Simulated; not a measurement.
V4+, configuration [Ar] 3d1 (the NIST ground configuration). All-electron calculation, non-relativistic Kohn-Sham, exchange-only B88, spin-polarised, spherical densities, point nucleus; open shells are filled with parallel spins first. Program: a radial shooting solver on a logarithmic mesh with Libxc functionals.

Normalised radial functions P(r) = r R(r), r in bohr:

r	3s down	3d up	3d down
0.00282	0.0649	0.0000	0.0000
0.003672	0.0828	0.0000	0.0000
0.004743	0.1043	0.0000	0.0000
0.006127	0.1304	0.0000	0.0000
0.007914	0.1613	0.0000	0.0000
0.01031	0.1982	0.0001	0.0001
0.01331	0.2377	0.0002	0.0002
0.0172	0.2783	0.0004	0.0004
0.02221	0.3153	0.0009	0.0009
0.02892	0.3413	0.0019	0.0019
0.03736	0.3432	0.0039	0.0039
0.04826	0.3075	0.0078	0.0078
0.06234	0.2192	0.0153	0.0153
0.08118	0.0628	0.0298	0.0297
0.1049	-0.1463	0.0550	0.0549
0.1355	-0.3782	0.0980	0.0977
0.175	-0.5647	0.1669	0.1664
0.2278	-0.6099	0.2735	0.2726
0.2943	-0.4267	0.4147	0.4133
0.3802	-0.0093	0.5853	0.5830
0.4911	0.5327	0.7606	0.7570
0.6395	1.0015	0.9037	0.8993
0.826	1.1638	0.9546	0.9509
1.067	0.9894	0.8862	0.8845
1.378	0.6276	0.7107	0.7120
1.795	0.2811	0.4710	0.4751
2.318	0.0879	0.2519	0.2571
2.995	0.0172	0.1007	0.1045
3.869	0.0019	0.0274	0.0291
5.037	0.0001	0.0042	0.0046
6.507	0.0000	0.0004	0.0004

3s down: eigenvalue -119.94 eV, 2 radial nodes at r = 0.0882, 0.382 bohr, <r> = 0.930 bohr, 90 % of the charge inside 1.38 bohr. 3d up: eigenvalue -54.848 eV, 0 radial nodes, <r> = 1.08 bohr, 90 % of the charge inside 1.75 bohr. 3d down (empty): eigenvalue -53.473 eV, 0 radial nodes, <r> = 1.08 bohr, 90 % of the charge inside 1.77 bohr.

The run behind this took 0.16 s on one thread of Arm Neoverse N1. The host was shared, so the time is rough.
